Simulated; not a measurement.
Input for C₂H₇N₂, SMILES [NH]CCN, multiplicity 2, PBE/def2-TZVPD. Geometry: PBE0-D3(BJ)/def2-SVP. The isomer is the one that the SMILES or the coordinates give; other isomers of the formula were not compared. The values are those of a single conformer.

Input:
```yaml
crystal:
  periodic: [false, false, false]
  atoms:
    - {symbol: N, position_ang: [1.91268403, -0.06955010, -0.45114351]}
    - {symbol: C, position_ang: [0.72263255, -0.18685741, 0.32694061]}
    - {symbol: C, position_ang: [-0.57911515, 0.19969096, -0.37010337]}
    - {symbol: N, position_ang: [-1.70696026, 0.00046801, 0.51538994]}
    - {symbol: H, position_ang: [1.67076075, -0.36710487, -1.40902695]}
    - {symbol: H, position_ang: [0.83898129, 0.39325029, 1.26176335]}
    - {symbol: H, position_ang: [0.61924951, -1.24466774, 0.65702852]}
    - {symbol: H, position_ang: [-0.70653701, -0.45418277, -1.25133986]}
    - {symbol: H, position_ang: [-0.47159994, 1.23351883, -0.76471990]}
    - {symbol: H, position_ang: [-1.67033257, 0.66484166, 1.28690688]}
    - {symbol: H, position_ang: [-2.58169278, 0.18091784, 0.02863959]}
basis:
  gaussian:
    orbitals: def2-TZVPD
hamiltonian:
  xc: {name: PBE}
magnetization: {spin_polarized: true, initial_magnetization: 1}
```

It prints:

```
WARN dft: RAYON_NUM_THREADS=2 ignored (pool sized by the plan → 2); use --threads N
Functional definition: PBE
integrals: 0.10 GiB planned
1063 factors; their error is unknown
mean field: 1.13 GiB planned
mean field evaluation 1: about -5147.8170 eV, gradient 5.6e1 eV
mean field evaluation 2: about -5109.4587 eV, gradient 1.0e2 eV
mean field evaluation 4: about -5161.0710 eV, gradient 1.1e1 eV
mean field evaluation 8: about -5161.5652 eV, gradient 2.3e-1 eV
mean field evaluation 16: about -5161.5228 eV, gradient 5.1e-4 eV
mean field -5161.52277051 eV, -189.6824632105 hartree, gradient 6.8e-5 eV, S^2 0.753185; 1 other end points of the search recorded, 0 dependent functions left out
reference -5161.52281838 eV, -189.6824649696 hartree; 17, 16 occupied and 194, 195 virtual orbitals, 1063 factors
Total energy: -5161.52281838 eV, -189.6824649696 hartree
```

Self-consistency was reached.
